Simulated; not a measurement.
Es LXXIX, configuration [Ar] 3d3. Calculated with a radial shooting solver on a logarithmic mesh with Libxc functionals: scalar-relativistic Kohn-Sham, PBEsol, spin-polarised, spherical densities, finite nucleus; open shells are filled with parallel spins first (spin-orbit coupling, left out, can overturn this in heavy ions); Fermi nuclear charge, rms radius 5.85 fm (estimated from 0.836 A^(1/3) + 0.57 fm).

Radial electron density D(r) = 4 pi r^2 rho(r):

| r (bohr) | D(r) (e/bohr) | spin D(r) |
|---|---|---|
| 0.001021 | 33.34 | -0.000995 |
| 0.001142 | 38.04 | -0.00113 |
| 0.001287 | 43.65 | -0.00129 |
| 0.00144 | 49.46 | -0.00145 |
| 0.001624 | 56.30 | -0.00163 |
| 0.001816 | 63.26 | -0.00182 |
| 0.002048 | 71.30 | -0.00203 |
| 0.00229 | 79.27 | -0.00223 |
| 0.002582 | 88.23 | -0.00244 |
| 0.002888 | 96.85 | -0.00264 |
| 0.003256 | 106.1 | -0.00283 |
| 0.003642 | 114.6 | -0.00298 |
| 0.004107 | 123.3 | -0.00310 |
| 0.004593 | 130.5 | -0.00314 |
| 0.005179 | 137.1 | -0.00307 |
| 0.005793 | 141.8 | -0.00284 |
| 0.006531 | 145.0 | -0.00230 |
| 0.007306 | 146.1 | -0.00133 |
| 0.008237 | 145.1 | 0.000581 |
| 0.009213 | 142.3 | 0.00378 |
| 0.01039 | 138.0 | 0.00990 |
| 0.01162 | 133.3 | 0.0200 |
| 0.0131 | 128.7 | 0.0392 |
| 0.01465 | 125.9 | 0.0703 |
| 0.01652 | 125.8 | 0.128 |
| 0.01848 | 129.3 | 0.218 |
| 0.02083 | 137.2 | 0.379 |
| 0.0233 | 148.1 | 0.623 |
| 0.02628 | 161.7 | 1.04 |
| 0.02939 | 173.9 | 1.63 |
| 0.03314 | 183.2 | 2.59 |
| 0.03706 | 185.3 | 3.88 |
| 0.04179 | 178.8 | 5.81 |
| 0.04674 | 164.5 | 8.19 |
| 0.0527 | 143.2 | 11.4 |
| 0.05895 | 122.2 | 14.9 |
| 0.06646 | 104.1 | 19.0 |
| 0.07434 | 95.14 | 22.7 |
| 0.08382 | 95.02 | 26.0 |
| 0.09375 | 100.7 | 27.7 |
| 0.1057 | 106.9 | 27.6 |
| 0.1182 | 106.7 | 25.4 |
| 0.1333 | 96.44 | 21.3 |
| 0.1491 | 78.48 | 16.4 |
| 0.1681 | 54.95 | 11.1 |
| 0.188 | 34.29 | 6.79 |
| 0.212 | 17.57 | 3.48 |
| 0.2371 | 7.969 | 1.61 |
| 0.2674 | 2.806 | 0.587 |
| 0.2991 | 0.8645 | 0.190 |
| 0.3372 | 0.1922 | 0.0450 |
| 0.3771 | 0.03676 | 0.00925 |
| 0.4252 | 0.004630 | 0.00127 |
| 0.4756 | 0.0004904 | 0.000148 |

D(r) has 3 maxima, at r = 0.00736, 0.0362, 0.112 bohr, and minima at 0.0156, 0.0786 bohr, inside which lie 1.84, 10.74 electrons.

The run behind this needed 0.13 s of wall time on one thread (processor not recorded).
